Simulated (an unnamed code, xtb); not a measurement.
Stretching the O2–H3 bond in HLiO (SMILES [Li][OH]) (multiplicity 1 held, fragments rigid). Energies count from the point at 0.951 Å.
Geometry at that point (charge 0, multiplicity 1):
```xyz
3

Li     0.000     0.000    -1.259
O      0.000     0.000     0.314
H      0.000     0.000     1.265
```

R- and RO- levels are restricted; in cc, def2 and unpolarised 6-31G sets they are followed outwards from rest. U- levels take the lowest unrestricted solution at each point, which mixes spins at long bonds. Full CI gives the lowest state of the spin. Curves can end on different states.

Cores are frozen in the correlated methods.

The values were computed with the unnamed code (Gaussian orbitals); xtb for the GFN methods. Values without a source in brackets are computed. The GFN methods have no spin term and hold the electronic entropy of 300 K.

| level | energy at R = 3.044 Å (kcal/mol) |
|---|---|
| GFN2-xTB | 148.38 |
| R-HF/6-31G | 219.77 |
| U-HF/6-31G | 87.76 |
| R-MP2/6-31G | 149.22 |
| R-SCS-MP2/6-31G | … |
| U-CCSD/6-31G | 112.13 |
| U-CCSD(T)/6-31G | 112.59 |
| R-CCSDT/6-31G | 114.33 |
| FCI/6-31G | 112.94 |

At this long bond R-MP2 and R-HF end far above full CI: most of that excess is a failure of these methods on a closed-shell reference, not part of the bond's true energy. R-CCSDT ends slightly above full CI, but the two need not be on the same state here, so that small gap need not be an error of the method.

Problem. Some entries are withheld; supply them.

Solution. 
- R-SCS-MP2/6-31G, energy at R = 3.044 Å (kcal/mol): 139.02

Doubts at one or more of the structures used: a restricted determinant that unrestricted orbitals would lower (R-HF/6-31G, R-MP2/6-31G, R-SCS-MP2/6-31G, R-CCSDT/6-31G); a spin-contaminated determinant (U-HF/6-31G, U-CCSD/6-31G, U-CCSD(T)/6-31G); other coupled-cluster roots lie near (R-CCSDT/6-31G); T1 above 0.05 (R-CCSDT/6-31G).

The unnamed code is a quantum-chemistry and plane-wave program.
